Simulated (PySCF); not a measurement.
# Rn²⁺: excitation energy

Rn²⁺ [Xe] 4f14 5d10 6s2 6p4 (3P) → Rn²⁺ [Xe] 4f14 5d10 6s2 6p3 7s1 (5S), as a difference of total energies. Calculation: PySCF 2.14, in aug-cc-pwCVDZ-PP with ECP60MDF (6s5p4d1f, 48 functions); a scalar-relativistic core potential. Correlated levels: valence: 5s2 5p6 5d10 frozen. The calculations carry no spin-orbit coupling.

| method | excitation energy (eV) |
| --- | --- |
| UHF | 12.122 |
| MP2 (valence) | 12.117 |
| SCS-MP2 (valence) | 12.281 |
| CCSD (valence) | 12.144 |
| CCSD(T) (valence) | 12.140 |

Spin-orbit coupling is strong in these open shells (close to jj coupling). The scalar numbers leave it out and a first-order estimate fails, so it can dominate the gap to the real levels.

The promoted electron is Rydberg-like, and one or two diffuse shells describe it only roughly, which tends to raise the upper state.
